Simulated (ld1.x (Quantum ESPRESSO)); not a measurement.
Scattering properties, PAW potential for Cf (Z = 98)

```
Element                 : Cf
Generator               : ld1.x (Quantum ESPRESSO) 7.5
Type                    : PAW
Functional              : PBE
Relativity              : scalar-relativistic
Frozen core             : [Xe] 4f14 5d10
Valence charge          : 20
Reference configuration : 5f10 6s2 6p6 6d0 7s1.5 7p0.5
Partial waves           : 6s (bound): rcut 1.65, rcutus 1.95 bohr; 7s (bound): rcut 1.65, rcutus 1.95 bohr; 6p (bound): rcut 2.15, rcutus 3.00 bohr; 7p (bound): rcut 2.15, rcutus 3.00 bohr; 6d (bound, empty): rcut 2.80, rcutus 3.90 bohr; 6d channel at 3.5 Ry: rcut 2.80, rcutus 3.90 bohr; 5f (bound): rcut 1.30, rcutus 1.50 bohr; 5f channel at 3.05 Ry: rcut 1.30, rcutus 1.50 bohr
Local potential         : all-electron potential smoothed inside 2.34 bohr (lloc = -1)
Core correction         : Bessel-smoothed model core inside 0.85 bohr
Augmentation charge     : BESSEL, radius 1.10 bohr
```

The phase is arctan(r·u′/u) with u = r·R(r), unwrapped; energies in Ry, scanned from -6 to 5 Ry. A pole is an energy at which the radial function vanishes at the test radius. The pseudo phase is shifted by a multiple of π to meet the all-electron one at the reference energy, and phase errors are pseudo minus all-electron; the curves can meet again beyond the range given. Levels narrower than the energy grid can be missing from the lists of poles. n/a: not evaluated, since a narrow level or a reset projector energy made the automatic matching unsafe.

Task: For each channel, where are the poles, and over which energies does the pseudopotential scatter like the atom?

Result:

| channel | radius (bohr) | reference energy (Ry) | poles, all-electron | poles, pseudo | unbroken range about the reference energy with phases within 0.05 rad | phase error 1 Ry above the reference energy (rad) |
| --- | --- | --- | --- | --- | --- | --- |
| s | 4.25 | -0.33 | 0.18, 3.41 | 0.18, 3.40 | below 0.5 | -0.010 |
| p | 4.25 | -0.10 | -1.83, 1.06, 4.69 | -1.98, -1.83, 0.99, 4.19 | -1.9 to 1.6 | -0.016 |
| d | 4.25 | -0.10 | 0.15, 2.53 | 0.15, 2.54 | below 0.9 | +0.039 |
| f | 4.25 | -0.37 | 1.78, 4.77 | 1.78, 4.77 | n/a | n/a |

The ghost test of this file was not conclusive. Its overlap operator is not positive definite in a basis up to 400 Ry (lowest eigenvalue s -0.33, p -0.39), so the file is unfit for use: the generalised eigenproblem breaks down once the basis is large enough, and its test numbers describe a broken file.

Phases in the s channel:

```csv
E (Ry),all-electron,pseudo
-6.00,1.471,1.471
-5.48,1.466,1.466
-4.96,1.460,1.460
-4.44,1.453,1.453
-3.92,1.444,1.444
-3.40,1.433,1.433
-2.88,1.419,1.419
-2.36,1.399,1.399
-1.84,1.367,1.367
-1.32,1.306,1.306
-0.80,1.109,1.109
-0.28,-1.043,-1.043
0.24,-1.594,-1.594
0.76,-1.755,-1.761
1.28,-2.092,-2.110
1.80,-4.068,-4.093
2.32,-4.538,-4.542
2.84,-4.649,-4.651
3.36,-4.707,-4.708
3.88,-4.754,-4.754
4.40,-4.806,-4.806
4.92,-4.899,-4.898
```

The calculation behind this took 3.4 s (wall time) on one thread (processor not recorded).
